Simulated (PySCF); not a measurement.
# Two-component Hartree-Fock for Bh⁷²⁺ (bohrium, charge +72)

Start: [Ar] 3d10 4s2 4p5; 4p1/2 filled at m_j = -1/2, +1/2; 4p3/2 filled at m_j = -1/2, +1/2, +3/2. Calculated with PySCF 2.14 in an even-tempered Gaussian basis (15 s from 15 bohr⁻², ratio 2.8; 14 p from 20 bohr⁻², ratio 2.8; 9 d from 35 bohr⁻², ratio 2.8; 4 f from 83 bohr⁻², ratio 3): generalised Hartree-Fock with the X2C-1e Hamiltonian and a Gaussian nucleus; spin-orbit coupling (SO) screened by Boettger's factors.

```json
{"spinor shell": "1s1/2", "electrons": "2", "ε, screened SO (eV)": "-174762.8", "weight of nominal j (screened SO)": "1.000", "rms radius, screened SO (bohr)": "0.0118"}
{"spinor shell": "2s1/2", "electrons": "2", "ε, screened SO (eV)": "-38815.7", "weight of nominal j (screened SO)": "1.000", "rms radius, screened SO (bohr)": "0.0483"}
{"spinor shell": "2p1/2", "electrons": "2", "ε, screened SO (eV)": "-37792.6", "weight of nominal j (screened SO)": "1.000", "rms radius, screened SO (bohr)": "0.0397"}
{"spinor shell": "2p3/2", "electrons": "4", "ε, screened SO (eV)": "-29403.8", "weight of nominal j (screened SO)": "1.000", "rms radius, screened SO (bohr)": "0.0514"}
{"spinor shell": "3s1/2", "electrons": "2", "ε, screened SO (eV)": "-13689.2", "weight of nominal j (screened SO)": "1.000", "rms radius, screened SO (bohr)": "0.123"}
{"spinor shell": "3p1/2", "electrons": "2", "ε, screened SO (eV)": "-13235.2", "weight of nominal j (screened SO)": "1.000", "rms radius, screened SO (bohr)": "0.116"}
{"spinor shell": "3p3/2", "electrons": "4", "ε, screened SO (eV)": "-11131.2", "weight of nominal j (screened SO)": "1.000", "rms radius, screened SO (bohr)": "0.137"}
{"spinor shell": "3d3/2", "electrons": "4", "ε, screened SO (eV)": "-10475.5", "weight of nominal j (screened SO)": "1.000", "rms radius, screened SO (bohr)": "0.117"}
{"spinor shell": "3d5/2", "electrons": "6", "ε, screened SO (eV)": "-10088.6", "weight of nominal j (screened SO)": "1.000", "rms radius, screened SO (bohr)": "0.122"}
{"spinor shell": "4s1/2", "electrons": "2", "ε, screened SO (eV)": "-6532.6", "weight of nominal j (screened SO)": "1.000", "rms radius, screened SO (bohr)": "0.257"}
{"spinor shell": "4p1/2", "electrons": "2", "ε, screened SO (eV)": "-6342.4", "weight of nominal j (screened SO)": "1.000", "rms radius, screened SO (bohr)": "0.248"}
{"spinor shell": "4p3/2", "electrons": "3", "ε, screened SO (eV)": "-5631.9", "weight of nominal j (screened SO)": "1.000", "rms radius, screened SO (bohr)": "0.273"}
```

```
   quantity   screened SO
E (hartree)  -36916.43191
        M_J           3/2
       ⟨J²⟩         3.750
       ⟨L²⟩         2.382
       ⟨S²⟩         1.133
```

Each row is a mean over spinors that exchange with the open shell spreads, by up to 20.300 eV (4s1/2).

Breit and QED terms are absent; they matter most for the inner s and p1/2 levels.

Densities and radii are taken from the X2C orbitals without a picture-change correction, which distorts them close to the nucleus.

The PySCF run behind this took 11 s of wall time on one thread of Arm Neoverse V1. The host was shared with other jobs, which can slow a run. Work shared with other runs, such as the integrals, isn't counted.
